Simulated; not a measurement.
Computed with an electronic-structure code on PBE0-D4/def2-TZVP structures; ΔE is electronic, products minus reactants. CCSD(T)/CBS adds triple-zeta CCSD(T) − MP2 to the extrapolated MP2 energy (def2 sets, frozen cores). Each species was taken in one conformer, which may not be the lowest.

Reaction (isomerisation): `CC[SiH](F)S` → `C[SiH2]C(F)S`

```json
{"species": "`CC[SiH](F)S`", "CCSD(T)/CBS(def2) energy (Eh)": "-867.07645"}
{"species": "`C[SiH2]C(F)S`", "CCSD(T)/CBS(def2) energy (Eh)": "-866.96013"}
```

**Question.** Work out ΔE.

**Answer.** ΔE = (-866.96013) − (-867.07645) = 0.11632 Eh = +305.4 kJ/mol.

**Question.** What do rigid-rotor, harmonic-oscillator terms from PBE0-D4/def2-TZVP frequencies (298.15 K, 1 bar) make of the CCSD(T)/CBS value? (An estimate is asked.)

**Answer.** The program gave: ΔZPE = -10.6 kJ/mol, ΔH = +294.7 kJ/mol, ΔS = -1 J/(mol·K), ΔG = +295.1 kJ/mol.

Largest T1 diagnostic among the species: 0.012.

From PBE to PBE0 (25 % exact exchange), in def2-TZVPP and without D4, ΔE moves by +12.3 kJ/mol. Leaving LDA and LC-ωPBE aside and taking each functional with its dispersion term where it has one, the values, not all of them listed here, spread over 28.2 kJ/mol, from revPBE-D4 to PBE-QIDH. At CCSD(T), def2-SVP lies −17.8 kJ/mol from the extrapolated value and def2-TZVPP −3.2 kJ/mol.

Wall times of runs on species here (12 atoms): PBE-D4/def2-TZVPP single point (2 runs), 1.7 to 2.9 s each; PBE0-D4/def2-TZVP vibrational analysis (2 runs), 3 to 3.7 min each. They ran on 4 threads of Arm Neoverse V2 or Intel Xeon Platinum 8559C (where recorded). Some hosts were shared with other jobs. The program was a development build.
